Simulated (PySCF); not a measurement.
Gas-phase reaction: 2 Cu₂ + 4 CH₃ ⇌ 4 CuH + C₄H₈ (1-butene)

Computed with PySCF and rigid-rotor harmonic-oscillator thermochemistry at 1 bar. † marks an energy on the PBE0/def2-TZVP geometry and frequencies. MP2 freezes the core. Open shells (unrestricted): CH₃ (multiplicity 2); the rest are closed-shell singlets. Cu: all electrons, no relativistic terms. MP2 isn't extrapolated to the basis-set limit.

BLYP/def2-TZVP† gives ΔH°(298 K) = -329 kJ.

Task: What do r2SCAN/def2-TZVP†, MP2/def2-TZVPP†, HF/def2-TZVP† give?

Result: r2SCAN/def2-TZVP†: -306 kJ; MP2/def2-TZVPP†: -409 kJ; HF/def2-TZVP†: -42 kJ. For scale, ΔH°(298 K) is -329 kJ at this level, -393 kJ at ωB97M-V/def2-TZVP†, and runs from -989 to -42 kJ over the 19 levels computed.
